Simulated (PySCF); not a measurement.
Precursor series W OH-NH2. All species are isolated molecules in the gas phase. One relaxed conformer stands for each flexible species; it need not be the lowest. Each mixed complex is likewise a single geometric isomer: in [W(OH)2(NH2)4] the two OH groups are trans to each other, and its energy holds for that isomer only.

Quantity: redistribution energy (mixed species minus the weighted end members), in kcal/mol.

Level 1: PBE-D3(BJ)/def2-TZVP // PBE-D3(BJ)/def2-SVP (PySCF)
Level 2: TPSSh-D3(BJ)/def2-TZVP // PBE-D3(BJ)/def2-SVP (PySCF)
Level 3: PBE/6-31G* (LANL2DZ on W) // PBE-D3(BJ)/def2-SVP (PySCF)
Level 4: HF/6-31G* (LANL2DZ on W) // PBE-D3(BJ)/def2-SVP (PySCF)

```tsv
species	level 2	level 3	level 4
4 of 6 OH replaced by NH2: [W(OH)2(NH2)4]	7.19	4.89	9.80
2 of 6 OH replaced by NH2: [W(OH)4(NH2)2]	1.10	-0.20	-0.34
1 of 6 OH replaced by NH2: [W(OH)5(NH2)]	-0.36	-1.10	-0.33
5 of 6 OH replaced by NH2: [W(OH)(NH2)5]	3.00	1.07	5.53
3 of 6 OH replaced by NH2: [W(OH)3(NH2)3]	2.94	1.00	1.45
```

What does level 1 give for each?


- 4 of 6 OH replaced by NH2: [W(OH)2(NH2)4]: 6.75
- 2 of 6 OH replaced by NH2: [W(OH)4(NH2)2]: 1.12
- 1 of 6 OH replaced by NH2: [W(OH)5(NH2)]: -0.44
- 5 of 6 OH replaced by NH2: [W(OH)(NH2)5]: 2.76
- 3 of 6 OH replaced by NH2: [W(OH)3(NH2)3]: 2.71
